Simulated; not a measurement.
Values are calculated unless marked as measured or tabulated.
Cf3+, configuration [Rn] 5f9. Code: a radial shooting solver on a logarithmic mesh with Libxc functionals. Model: Dirac Kohn-Sham, PBE, spin-unpolarised, spherical densities, finite nucleus; open shells fill j = l - 1/2 first; Fermi nuclear charge, rms radius 5.84 fm (estimated from 0.836 A^(1/3) + 0.57 fm). Some entries of the table are withheld. Estimate them.

| orbital | occ. | eigenvalue (eV) | <r^2> (bohr^2) | r(max) (bohr) |
|---|---|---|---|---|
| 1s1/2 | 2 | -135135.8 | 0.0002182 | 0.007213 |
| 2s1/2 | 2 | -25887.62 | 0.003177 | 0.04398 |
| 2p1/2 | 2 | -25054.40 | 0.002152 | 0.03075 |
| 2p3/2 | 4 | -19788.64 | 0.003309 | 0.04050 |
| 3s1/2 | 2 | -6685.965 | 0.02061 | 0.1246 |
| 3p1/2 | 2 | -6297.343 | 0.01836 | 0.1148 |
| 3p3/2 | 4 | -5064.068 | 0.02440 | 0.1340 |
| 3d3/2 | 4 | (1) | 0.01816 | 0.1025 |
| 3d5/2 | 6 | (2) | 0.01974 | 0.1075 |
| 4s1/2 | 2 | -1785.385 | 0.09428 | 0.2764 |
| 4p1/2 | 2 | -1605.132 | 0.09317 | 0.2716 |
| 4p3/2 | 4 | -1273.460 | 0.1192 | 0.3081 |
| 4d3/2 | 4 | -987.4207 | 0.1167 | 0.2949 |
| 4d5/2 | 6 | -927.8838 | 0.1247 | 0.3050 |
| 4f5/2 | 6 | -551.0783 | 0.1142 | 0.2556 |
| 4f7/2 | 8 | -534.7619 | 0.1179 | 0.2600 |
| 5s1/2 | 2 | -428.6715 | 0.3896 | 0.5649 |
| 5p1/2 | 2 | -355.0673 | 0.4165 | 0.5772 |
| 5p3/2 | 4 | -270.7859 | 0.5333 | 0.6504 |
| 5d3/2 | 4 | -162.6627 | 0.6508 | 0.6913 |
| 5d5/2 | 6 | -150.1075 | 0.6992 | 0.7144 |
| 6s1/2 | 2 | -83.9339 | 1.863 | 1.185 |
| 6p1/2 | 2 | -61.8343 | 2.292 | 1.282 |
| 6p3/2 | 4 | -48.0166 | 3.119 | 1.484 |
| 5f5/2 | 6 | (3) | 1.501 | 0.8583 |
| 5f7/2 | 3 | (4) | 1.593 | 0.8757 |

Answer. 
(1) 3d3/2 eigenvalue (eV): -4448.853
(2) 3d5/2 eigenvalue (eV): -4208.238
(3) 5f5/2 eigenvalue (eV): -33.3108
(4) 5f7/2 eigenvalue (eV): -31.5809

Cost: the run behind this needed 0.21 s (wall time) on one thread (processor not recorded).
